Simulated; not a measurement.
Problem. The mean radii <r> (bohr) of the occupied orbitals of an atom or ion are listed with their occupations. Calculated with a radial shooting solver on a logarithmic mesh with Libxc functionals: Dirac Kohn-Sham, B86b exchange with PBE correlation, spin-unpolarised, spherical densities, point nucleus.

orbital  occ.      <r>
1s1/2       2  0.01299
2s1/2       2  0.05371
2p1/2       2  0.04332
2p3/2       4  0.05398
3s1/2       2   0.1401
3p1/2       2   0.1314
3p3/2       4   0.1505
3d3/2       4   0.1295
3d5/2       6   0.1351
4s1/2       2   0.3036
4p1/2       2   0.3014
4p3/2       4   0.3387
4d3/2       4   0.3341
4d5/2       6   0.3451
4f5/2       6   0.3314
4f7/2       8   0.3367
5s1/2       2   0.6266
5p1/2       2   0.6496
5p3/2       4   0.7294
5d3/2       4   0.8096
5d5/2       6   0.8377
6s1/2       2    1.390
6p1/2       2    1.561
6p3/2       4    1.829
7s1/2       2    4.081
5f5/2       6    1.353
5f7/2       1    1.426

Name the element and its charge. Open shells, if any, fill j = l - 1/2 first.

Solution. Z = 95, americium, charge 0: Am in [Rn] 5f7 7s2. The 1s radius gives Z: for a bare nucleus <r> = (2 gamma + 1)/(2Z) with gamma = sqrt(1 - (Z/c)^2), 0.01285 bohr for Z = 95, and screening makes it slightly larger (0.01299 here). The occupations add up to 95, and the charge is Z minus that.

The run behind this needed 0.22 s of wall time on one thread (processor not recorded).
